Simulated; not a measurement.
Reaction R1 → P1, each structure at its B3LYP-D3(BJ)/def2-TZVP stationary point, reached from a drawn start; harmonic modes at that level show minima.
R1, BFH6OSn (SMILES B[O][SnH3].F) (charge 0, multiplicity 1):
```xyz
10

O      0.521     0.056    -0.087
Sn    -1.473    -0.161     0.244
H     -1.639    -1.809     0.617
H     -2.176     0.312    -1.229
H     -1.792     0.891     1.545
B      1.383     0.851     0.574
H      0.999     1.542     1.478
H      2.529     0.845     0.234
H      0.865    -0.946    -1.336
F      0.784    -1.581    -2.040
```
P1, BFH6OSn (SMILES BO.[F][SnH3]) (charge 0, multiplicity 1):
```xyz
10

Sn    -1.089    -0.920    -1.036
H     -1.226    -2.182    -2.180
H     -1.193     0.633    -1.715
H     -2.033    -1.184     0.355
F      0.767    -1.122    -0.444
B      1.271     0.993     0.714
H      1.465     1.509    -0.341
H      2.147     0.536     1.382
O     -0.004     1.070     1.198
H     -0.104     0.668     2.067
```

P less R. No zero-point or thermal terms; no spin–orbit coupling. One arrangement of each flexible species, with no search for the lowest. No counterpoise correction.

Cores are frozen in the correlated methods. In cc and def2 sets filled d and f shells under p-block atoms count as core.

Run with an electronic-structure code (Gaussian orbitals). No computed number here is a measurement. Elements past Kr take the def2 small-core potentials, without spin–orbit coupling.

Total energies in hartree:

```
structure  PBE/def2-TZVPPD  r2SCAN/def2-TZVPPD  CCSD(T)/def2-TZVPPD
---------  ---------------  ------------------  -------------------
R1             -417.711823         -417.927539          -416.752787
P1             -417.715271         -417.933747          -416.757644
```

Work out the reaction energy at each level in kJ/mol (1 hartree = 2625.49964 kJ/mol), and say how far PBE/def2-TZVPPD lies from CCSD(T)/def2-TZVPPD.


- PBE/def2-TZVPPD: (-417.715271) − (-417.711823) = -0.003448 hartree = -9.1 kJ/mol
- r2SCAN/def2-TZVPPD: (-417.933747) − (-417.927539) = -0.006208 hartree = -16.3 kJ/mol
- CCSD(T)/def2-TZVPPD: (-416.757644) − (-416.752787) = -0.004857 hartree = -12.8 kJ/mol
PBE/def2-TZVPPD less CCSD(T)/def2-TZVPPD: 3.7 kJ/mol. CCSD(T)/def2-TZVPPD is the level counted from, the highest shown, and no exact or measured value.

The program is a first-principles code.
